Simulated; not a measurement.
`[F][GeH]([SH])[Cl]` + `CN([SiH2]Cl)[SiH2]Cl` → `[SH][GeH]([Cl])[Cl]` + `CN([SiH2]F)[SiH2]Cl`  (redistribution)

Isolated molecules relaxed with PBE0-D4/def2-TZVP; ΔE leaves out vibrations. CCSD(T)/CBS adds triple-zeta CCSD(T) − MP2 to the extrapolated MP2 energy (def2 sets, frozen cores). DFT in def2-TZVPP. B3LYP here is the variant with VWN-RPA as its local correlation; programs differ in this. For Ge outer-core shells are correlated without core-valence functions, which leaves a few kJ/mol of doubt a bond. Scalar relativity is left out up to krypton. One conformer a species, not always the lowest.

```tsv
level	ΔE (kJ/mol)	difference from CCSD(T)/CBS
PBE-D4	-44.1	7.2
r2SCAN-D4	-46.5	4.8
PBE0-D4	-47.3	4.0
B3LYP-D4	-49.9	1.4
ωB97X-V	-45.9	5.4
ωB97M-V	-48.3	3.0
r2SCAN	-46.9	4.4
PBE0	-47.9	3.4
B3LYP	-50.7	0.6
MP2/def2-TZVPP	-51.0	0.3
CCSD/def2-TZVPP	-51.7	-0.4
HF/def2-QZVPP	-54.5	-3.2
MP2/def2-QZVPP	-51.5	-0.2
HF/CBS(def2)	-54.5	-3.2
MP2/CBS(def2)	-51.9	-0.6
CCSD/CBS(def2)	-52.5	-1.2
CCSD(T)/CBS	-51.3	0
```

Largest T1 diagnostic among the species: 0.011.

In def2-TZVPP, CCSD(T) changes the Hartree–Fock value by +4.2 kJ/mol (the triples alone add +1.2 kJ/mol) and MP2 changes it by +3.6 kJ/mol. From PBE to PBE0 (25 % exact exchange), in def2-TZVPP and without D4, ΔE moves by −3.2 kJ/mol.

CCSD(T)/CBS has its own doubt, a few kJ/mol and more with outer-core shells, so smaller differences from it don't rank the levels.

Wall-clock times of runs on species here (6 to 13 atoms): PBE-D4/def2-TZVPP single point (4 runs), 2.7 to 6 s each on 2 threads, plus one NVIDIA H100 GPU for 2 of the runs; PBE0-D4/def2-TZVP vibrational analysis (2 runs), 88 s to 1.7 min each on 2 threads, plus one NVIDIA H100 GPU for one of the runs. The processor was AMD EPYC 7R13 (where recorded). Some hosts and some GPUs were shared, so the times are rough. The program was a development build.
